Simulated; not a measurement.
The multiplicity was assumed; other spin states weren't computed. The geometry has D4h symmetry (within 0.05 Å) and had no frequency check at the DFT level, so a distortion to lower symmetry isn't ruled out.

Species: Ni phthalocyanine (charge 0, multiplicity 1).

Level of theory: PBE-D3(BJ)/def2-SVP. No frequencies were computed at this level.

Input:
```yaml
crystal:
  periodic: [false, false, false]
  atoms:
    - { symbol: Ni, position_ang: [-0.000021, 0.000094, -0.002087] }
    - { symbol: N, position_ang: [1.912981, -0.000299, -0.001006] }
    - { symbol: N, position_ang: [2.363523, 2.362649, -0.000444] }
    - { symbol: C, position_ang: [2.721587, 1.102389, -0.000102] }
    - { symbol: C, position_ang: [2.721034, -1.103336, -0.000399] }
    - { symbol: C, position_ang: [4.111672, 0.700583, 0.001316] }
    - { symbol: C, position_ang: [4.111344, -0.70212, 0.001078] }
    - { symbol: C, position_ang: [5.297313, 1.417292, 0.00314] }
    - { symbol: C, position_ang: [5.296529, -1.419584, 0.002499] }
    - { symbol: C, position_ang: [6.478286, 0.695583, 0.00469] }
    - { symbol: C, position_ang: [6.47793, -0.698548, 0.004356] }
    - { symbol: H, position_ang: [5.287742, 2.495437, 0.003433] }
    - { symbol: H, position_ang: [5.286192, -2.497711, 0.002331] }
    - { symbol: H, position_ang: [7.422673, 1.219884, 0.00622] }
    - { symbol: H, position_ang: [7.42204, -1.223304, 0.005644] }
    - { symbol: N, position_ang: [0.000258, 1.912993, -0.000906] }
    - { symbol: N, position_ang: [-2.362736, 2.363681, 0.000205] }
    - { symbol: C, position_ang: [-1.102407, 2.721627, -0.000335] }
    - { symbol: C, position_ang: [1.103331, 2.721028, -0.00093] }
    - { symbol: C, position_ang: [-0.700506, 4.111766, -0.000481] }
    - { symbol: C, position_ang: [0.70222, 4.111367, -0.000919] }
    - { symbol: C, position_ang: [-1.417175, 5.297444, -0.000191] }
    - { symbol: C, position_ang: [1.419702, 5.296495, -0.00112] }
    - { symbol: C, position_ang: [-0.695381, 6.478398, -0.000346] }
    - { symbol: C, position_ang: [0.69875, 6.477924, -0.000806] }
    - { symbol: H, position_ang: [-2.495322, 5.288011, 0.000233] }
    - { symbol: H, position_ang: [2.497859, 5.28602, -0.001581] }
    - { symbol: H, position_ang: [-1.219538, 7.422849, -0.000133] }
    - { symbol: H, position_ang: [1.223564, 7.422031, -0.001091] }
    - { symbol: N, position_ang: [-1.913025, 0.000558, -0.002075] }
    - { symbol: N, position_ang: [-2.363569, -2.362483, -0.003746] }
    - { symbol: C, position_ang: [-2.721507, -1.102178, -0.003246] }
    - { symbol: C, position_ang: [-2.721232, 1.103535, -0.000499] }
    - { symbol: C, position_ang: [-4.111673, -0.700497, -0.002729] }
    - { symbol: C, position_ang: [-4.111545, 0.702212, -0.000396] }
    - { symbol: C, position_ang: [-5.297079, -1.417568, -0.00361] }
    - { symbol: C, position_ang: [-5.296931, 1.419319, 0.001673] }
    - { symbol: C, position_ang: [-6.478225, -0.696146, -0.001707] }
    - { symbol: C, position_ang: [-6.478139, 0.69797, 0.001078] }
    - { symbol: H, position_ang: [-5.287102, -2.495705, -0.005576] }
    - { symbol: H, position_ang: [-5.286992, 2.497487, 0.003786] }
    - { symbol: H, position_ang: [-7.422573, -1.220595, -0.002244] }
    - { symbol: H, position_ang: [-7.422355, 1.22256, 0.00275] }
    - { symbol: N, position_ang: [-0.000436, -1.912825, -0.002508] }
    - { symbol: N, position_ang: [2.362606, -2.363472, -0.000729] }
    - { symbol: C, position_ang: [1.102263, -2.721428, -0.00159] }
    - { symbol: C, position_ang: [-1.103417, -2.720932, -0.002929] }
    - { symbol: C, position_ang: [0.70052, -4.111566, -0.001213] }
    - { symbol: C, position_ang: [-0.702205, -4.111267, -0.001998] }
    - { symbol: C, position_ang: [1.417277, -5.297126, 0.000368] }
    - { symbol: C, position_ang: [-1.419596, -5.296477, -0.001054] }
    - { symbol: C, position_ang: [0.695639, -6.478129, 0.001382] }
    - { symbol: C, position_ang: [-0.698501, -6.477849, 0.000729] }
    - { symbol: H, position_ang: [2.495445, -5.287429, 0.001004] }
    - { symbol: H, position_ang: [-2.497724, -5.286223, -0.001494] }
    - { symbol: H, position_ang: [1.219937, -7.422482, 0.002816] }
    - { symbol: H, position_ang: [-1.223202, -7.422008, 0.001689] }
basis:
  gaussian: { orbitals: def2-svp }
hamiltonian:
  xc: pbe
  dispersion: d3bj
relax:
  max_steps: 150
  f_tol: 0.02
scf:
  lower_state_search: light
```

Output:

```
Functional definition: PBE
7752 factors; their error is unknown
mean field evaluation 1: about -86265.3234 eV, gradient 1.4e2 eV
mean field evaluation 2: about -86107.3116 eV, gradient 3.0e2 eV
mean field evaluation 4: about -86304.4092 eV, gradient 6.7e1 eV
mean field evaluation 8: about -86304.4091 eV, gradient 6.7e1 eV
mean field evaluation 16: about -86314.9329 eV, gradient 1.1e-5 eV
mean field -86314.93293052 eV, -3172.0152788338 hartree, gradient 1.1e-5 eV, S^2 0.000000; 0 other end points of the search recorded, 0 dependent functions left out
reference -86314.93301970 eV, -3172.0152821109 hartree; 146, 146 occupied and 525, 525 virtual orbitals, 7752 factors
relax step   1: F+E_penalty+E_count = -86317.54998163 eV  Δ(F+E_penalty+E_count) = +0.000e0 eV  max|allowed force component| = 1.094e0 eV/Å  Δτ_max = 0.0000 Å  (62 SCF iters, accepted)
these checks for a lower state are left out or cut short: starts, cluster_reference, orbital_swaps, neighbouring_geometries, increment
7752 factors; their error is unknown
mean field -86315.34195717 eV, -3172.0303102858 hartree, gradient 1.6e-5 eV, S^2 0.000000; 0 other end points of the search recorded, 0 dependent functions left out
reference -86315.34204783 eV, -3172.0303136177 hartree; 146, 146 occupied and 525, 525 virtual orbitals, 7752 factors
relax step   2: F+E_penalty+E_count = -86317.96027869 eV  Δ(F+E_penalty+E_count) = -4.103e-1 eV  max|allowed force component| = 3.668e-1 eV/Å  Δτ_max = 0.0603 Å  (42 SCF iters, accepted)
these checks for a lower state are left out or cut short: starts, cluster_reference, orbital_swaps, neighbouring_geometries, increment
7752 factors; their error is unknown
mean field -86315.38023184 eV, -3172.0317168542 hartree, gradient 2.0e-5 eV, S^2 0.000000; 0 other end points of the search recorded, 0 dependent functions left out
reference -86315.38032312 eV, -3172.0317202086 hartree; 146, 146 occupied and 525, 525 virtual orbitals, 7752 factors
relax step   3: F+E_penalty+E_count = -86318.00175030 eV  Δ(F+E_penalty+E_count) = -4.147e-2 eV  max|allowed force component| = 3.421e-2 eV/Å  Δτ_max = 0.0249 Å  (42 SCF iters, accepted)
these checks for a lower state are left out or cut short: starts, cluster_reference, orbital_swaps, neighbouring_geometries, increment
7752 factors; their error is unknown
mean field evaluation 32: about -86315.9434 eV, gradient 1.0e0 eV
mean field -86315.37993167 eV, -3172.0317058232 hartree, gradient 1.9e-5 eV, S^2 0.000000; 0 other end points of the search recorded, 0 dependent functions left out
reference -86315.38002297 eV, -3172.0317091781 hartree; 146, 146 occupied and 525, 525 virtual orbitals, 7752 factors
relax step   4: F+E_penalty+E_count = -86318.00191271 eV  Δ(F+E_penalty+E_count) = -1.624e-4 eV  max|allowed force component| = 1.052e-2 eV/Å  Δτ_max = 0.0009 Å  (42 SCF iters, accepted)
7752 factors; their error is unknown
mean field evaluation 64: about -86313.5037 eV, gradient 9.7e0 eV
mean field -86315.37993167 eV, -3172.0317058232 hartree, gradient 1.9e-5 eV, S^2 0.000000; 4 other end points of the search recorded, 0 dependent functions left out
reference -86315.38002297 eV, -3172.0317091781 hartree; 146, 146 occupied and 525, 525 virtual orbitals, 7752 factors
Total energy: -86318.00200401 eV, -3172.1280652040 hartree
Atom 0 at    -0.000007     0.000024    -0.000794 Å, force     0.000024    -0.000109    -0.000224 eV/Å
Atom 1 at     1.922515    -0.000384    -0.000072 Å, force     0.000891     0.000045    -0.000289 eV/Å
Atom 2 at     2.388806     2.387822    -0.000184 Å, force    -0.007775    -0.007901    -0.000091 eV/Å
Atom 3 at     2.748317     1.116205     0.000269 Å, force     0.007191     0.007624     0.000276 eV/Å
Atom 4 at     2.747829    -1.117322     0.000531 Å, force     0.007639    -0.007753     0.000487 eV/Å
Atom 5 at     4.147444     0.704666     0.001411 Å, force    -0.004150    -0.010493    -0.000043 eV/Å
Atom 6 at     4.147136    -0.706383     0.001571 Å, force    -0.004395     0.010384     0.000129 eV/Å
Atom 7 at     5.345145     1.434477     0.002493 Å, force     0.006434     0.000326    -0.000350 eV/Å
Atom 8 at     5.344495    -1.436749     0.002771 Å, force     0.006414    -0.000257    -0.000473 eV/Å
Atom 9 at     6.544150     0.706492     0.003690 Å, force    -0.002862     0.005177     0.000058 eV/Å
Atom 10 at     6.543835    -0.709314     0.003805 Å, force    -0.002881    -0.005135     0.000140 eV/Å
Atom 11 at     5.329647     2.533921     0.002389 Å, force    -0.001758    -0.000891     0.000049 eV/Å
Atom 12 at     5.328458    -2.536184     0.002843 Å, force    -0.001641     0.000888     0.000139 eV/Å
Atom 13 at     7.505246     1.242800     0.004604 Å, force    -0.000034    -0.001530    -0.000093 eV/Å
Atom 14 at     7.504692    -1.246048     0.004778 Å, force    -0.000050     0.001501    -0.000027 eV/Å
Atom 15 at     0.000389     1.922516    -0.000430 Å, force    -0.000017     0.001085    -0.000493 eV/Å
Atom 16 at    -2.387824     2.388829     0.000021 Å, force     0.007741    -0.007754    -0.000242 eV/Å
Atom 17 at    -1.116201     2.748321    -0.000247 Å, force    -0.007635     0.007341     0.000678 eV/Å
Atom 18 at     1.117329     2.747831    -0.000573 Å, force     0.007745     0.007665     0.000473 eV/Å
Atom 19 at    -0.704656     4.147450    -0.000309 Å, force     0.010493    -0.004241    -0.000247 eV/Å
Atom 20 at     0.706392     4.147138    -0.000667 Å, force    -0.010418    -0.004378     0.000233 eV/Å
Atom 21 at    -1.434462     5.345153    -0.000157 Å, force    -0.000319     0.006531    -0.000800 eV/Å
Atom 22 at     1.436766     5.344493    -0.000889 Å, force     0.000254     0.006347    -0.000430 eV/Å
Atom 23 at    -0.706469     6.544156    -0.000477 Å, force    -0.005150    -0.002856    -0.000149 eV/Å
Atom 24 at     0.709338     6.543836    -0.000899 Å, force     0.005125    -0.002874     0.001165 eV/Å
Atom 25 at    -2.533905     5.329671     0.000010 Å, force     0.000890    -0.001802     0.000359 eV/Å
Atom 26 at     2.536202     5.328437    -0.001108 Å, force    -0.000890    -0.001592    -0.000014 eV/Å
Atom 27 at    -1.242767     7.505257    -0.000417 Å, force     0.001503    -0.000049    -0.000007 eV/Å
Atom 28 at     1.246073     7.504693    -0.000992 Å, force    -0.001492    -0.000056    -0.000359 eV/Å
Atom 29 at    -1.922521     0.000426    -0.001230 Å, force    -0.000867     0.000050    -0.000384 eV/Å
Atom 30 at    -2.388811    -2.387794    -0.002648 Å, force     0.007974     0.007964     0.000043 eV/Å
Atom 31 at    -2.748299    -1.116168    -0.002181 Å, force    -0.007647    -0.007760     0.000804 eV/Å
Atom 32 at    -2.747858     1.117360    -0.000463 Å, force    -0.007330     0.007607     0.000111 eV/Å
Atom 33 at    -4.147434    -0.704649    -0.001920 Å, force     0.004383     0.010369     0.000107 eV/Å
Atom 34 at    -4.147159     0.706400    -0.000609 Å, force     0.004232    -0.010494    -0.000026 eV/Å
Atom 35 at    -5.345092    -1.434525    -0.002444 Å, force    -0.006426    -0.000228    -0.000354 eV/Å
Atom 36 at    -5.344561     1.436701     0.000300 Å, force    -0.006452     0.000322    -0.000514 eV/Å
Atom 37 at    -6.544132    -0.706599    -0.001605 Å, force     0.002866    -0.005130    -0.000296 eV/Å
Atom 38 at    -6.543866     0.709206    -0.000243 Å, force     0.002882     0.005205     0.000530 eV/Å
Atom 39 at    -5.329502    -2.533967    -0.003552 Å, force     0.001636     0.000887     0.000222 eV/Å
Atom 40 at    -5.328613     2.536137     0.001372 Å, force     0.001758    -0.000890    -0.000001 eV/Å
Atom 41 at    -7.505212    -1.242936    -0.002058 Å, force     0.000057     0.001491     0.000150 eV/Å
Atom 42 at    -7.504742     1.245907     0.000516 Å, force     0.000036    -0.001525    -0.000222 eV/Å
Atom 43 at    -0.000402    -1.922488    -0.001200 Å, force     0.000028    -0.001023    -0.000202 eV/Å
Atom 44 at     2.387811    -2.388798     0.000370 Å, force    -0.007939     0.007932     0.000033 eV/Å
Atom 45 at     1.116187    -2.748287    -0.000451 Å, force     0.007710    -0.007414     0.000390 eV/Å
Atom 46 at    -1.117337    -2.747813    -0.001985 Å, force    -0.007758    -0.007537     0.000261 eV/Å
Atom 47 at     0.704653    -4.147418    -0.000493 Å, force    -0.010518     0.004204     0.000106 eV/Å
Atom 48 at    -0.706395    -4.147119    -0.001517 Å, force     0.010448     0.004379     0.000106 eV/Å
Atom 49 at     1.434479    -5.345108     0.000557 Å, force     0.000317    -0.006421    -0.000470 eV/Å
Atom 50 at    -1.436748    -5.344486    -0.001497 Å, force    -0.000267    -0.006456    -0.000470 eV/Å
Atom 51 at     0.706507    -6.544122     0.000543 Å, force     0.005160     0.002859    -0.000012 eV/Å
Atom 52 at    -0.709298    -6.543818    -0.000479 Å, force    -0.005141     0.002879     0.000251 eV/Å
Atom 53 at     2.533922    -5.329585     0.001354 Å, force    -0.000891     0.001713     0.000126 eV/Å
Atom 54 at    -2.536183    -5.328471    -0.002246 Å, force     0.000889     0.001673     0.000065 eV/Å
Atom 55 at     1.242819    -7.505215     0.001396 Å, force    -0.001509     0.000045    -0.000062 eV/Å
Atom 56 at    -1.246023    -7.504681    -0.000361 Å, force     0.001495     0.000051    -0.000147 eV/Å
Dipole moment:     0.000009    -0.000029     0.000467 e Å
```

Cost: about 13 core-minutes (a rough figure).
